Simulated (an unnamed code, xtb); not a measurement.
One start, two levels: Sn(Me)2Cl2 (intended: SMILES [CH3][Sn]([CH3])([Cl])[Cl]), torsions set: C1-Sn2-C3-H9 = 60 deg, H6-C1-Sn2-C3 = 90 deg.

```xyz
11

C      1.1777     0.6038    -1.4729
Sn     0.0268    -0.6309    -0.0415
C     -1.2068     0.3179     1.5349
Cl     1.5164    -2.0764     1.0198
Cl    -1.3690    -2.0184    -1.2919
H      2.1610     0.7857    -1.0622
H      0.6580     1.5414    -1.6189
H      1.2483     0.0706    -2.4111
H     -1.9549     0.9394     1.0575
H     -0.5704     0.9244     2.1687
H     -1.6874    -0.4576     2.1180
```
Charge 0, spin multiplicity 1.

With GFN2-xTB as run in xtb the first stationary point (minimum) lies 0.003 eV below the start; the intended bonds are there; point group C2.

What does PBE0/def2-TZVP with def2 ECPs, restricted in the unnamed code give from the same start?

The same connectivity: the first stationary point (minimum) lies 0.115 eV below the start; the intended bonds are there; point group C2v.
Distances (Å): C1–Sn2 2.123, C1–H6 1.090, C1–H7 1.090, C1–H8 1.089, Sn2–C3 2.123, Sn2–Cl4 2.336, Sn2–Cl5 2.336, C3–H9 1.090, C3–H10 1.090, C3–H11 1.089; angles (°): Sn2–C1–H6 109.6, Sn2–C1–H7 109.6, Sn2–C1–H8 108.3, H6–C1–H7 110.0, H6–C1–H8 109.7, H7–C1–H8 109.7, C1–Sn2–C3 121.5, C1–Sn2–Cl4 107.1, C1–Sn2–Cl5 107.1, C3–Sn2–Cl4 107.1, C3–Sn2–Cl5 107.1, Cl4–Sn2–Cl5 105.8, Sn2–C3–H9 109.6, Sn2–C3–H10 109.6 (the first ones only).  Bonds are judged by distance (1.2 times the sum of covalent radii, 1.32 for bridging hydrogen, 1.5 where pieces are held stiffly; atoms across a flat four-ring of two O, N, S or halogen bridges, and doubly bridged s-block atoms, are not joined).
